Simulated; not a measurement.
Consider the redistribution: `[OH][Ti]([OH])([OH])[OH]` + `C=C[Si](N)(O)F` → `[OH][Ti]([OH])([OH])[F]` + `C=C[Si](N)(O)O`.

Gas-phase electronic energies from the program, PBE0-D4/def2-TZVP geometries. CCSD(T)/CBS adds triple-zeta CCSD(T) − MP2 to the extrapolated MP2 energy (def2 sets, frozen cores). DFT in def2-TZVPP. B3LYP here is the variant with VWN-RPA as its local correlation; programs differ in this. For Ti outer-core shells are correlated without core-valence functions, which leaves a few kJ/mol of doubt a bond. Scalar relativity is left out up to krypton. One conformer a species, not always the lowest.

`[OH][Ti]([OH])([OH])[OH]`:

Z-matrix (Å, degrees):
```
Ti
O 1 1.801
O 1 1.801 2 110.0
O 1 1.801 2 108.5 3 -120.3
O 1 1.801 2 109.9 3 119.4
H 2 0.958 1 129.5 3 -107.1
H 3 0.958 1 129.5 2 -12.2
H 4 0.958 1 129.5 2 132.5
H 5 0.958 1 129.5 2 107.1
```

`C=C[Si](N)(O)F`:

Cartesian coordinates in Å:
```
C 0.468 -0.904 1.635
C -0.613 -0.672 0.894
Si -0.573 0.269 -0.695
N 1.009 0.257 -1.316
O -1.098 1.815 -0.590
F -1.654 -0.402 -1.658
H 0.422 -1.451 2.572
H 1.450 -0.552 1.331
H -1.571 -1.046 1.252
H 1.264 0.903 -2.046
H 1.523 -0.605 -1.394
H -0.628 2.389 0.016
```

`[OH][Ti]([OH])([OH])[F]`:

```xyz
8

O     0.526    0.964   -1.292
Ti   -0.173    0.197    0.164
O    -1.626   -0.734   -0.319
O     1.012   -0.902    0.929
F    -0.604    1.450    1.336
H     0.904    1.827   -1.466
H    -1.929   -1.600   -0.043
H     1.889   -1.203    0.690
```

`C=C[Si](N)(O)O`:

Z-matrix (Å, degrees):
```
Si
C 1 1.850
O 1 1.648 2 115.6
N 1 1.712 2 107.7 3 -119.0
O 1 1.640 2 105.1 3 114.5
C 2 1.331 1 123.6 3 97.4
H 2 1.089 1 118.2 3 -81.7
H 3 0.958 1 116.1 2 -67.6
H 4 1.008 1 119.9 2 -50.9
H 4 1.008 1 119.8 2 165.8
H 5 0.958 1 117.0 2 -157.5
H 6 1.087 2 122.3 1 -179.2
H 6 1.087 2 121.4 1 0.8
```

(1) Is it downhill or uphill in electronic energy at CCSD(T)/CBS, and by how much? (Estimate.)

(2) What do these levels give: B3LYP-D4, ωB97X-V, PBE, r2SCAN, PBE0, CCSD(T)/def2-TZVPP? (An estimate is asked.)

Largest T1 diagnostic among the species: 0.024, so the coupled-cluster value is less sure than usual.

## Answers

(1) The program gave: Nearly level: ΔE = +0.2 kcal/mol.

(2) The program gave: B3LYP-D4 -1.0, ωB97X-V -1.8, PBE -1.7, r2SCAN -1.5, PBE0 -1.5, CCSD(T)/def2-TZVPP -0.5 kcal/mol.

Wall times of runs on species here (8 to 13 atoms): PBE0-D4/def2-TZVPP single point (4 runs), 3 to 4.2 s each on 2 to 4 threads, plus one NVIDIA H100 GPU for one of the runs; wB97X-V/def2-TZVPP single point (4 runs), 5.5 to 14 s each on 2 to 4 threads, plus one NVIDIA H100 GPU for one of the runs; PBE0-D4/def2-TZVP relaxation (4 runs), 21 to 55 s each on 2 to 4 threads, plus one NVIDIA H100 GPU for one of the runs; CCSD(T)/def2-TZVPP single point (4 runs), 26 s to 6.5 min each on 2 to 4 threads, plus one NVIDIA H100 GPU for one of the runs. They ran on various AMD EPYC and Arm Neoverse processors (where recorded). Some hosts and some GPUs were shared, so the times are rough. The program was a development build.
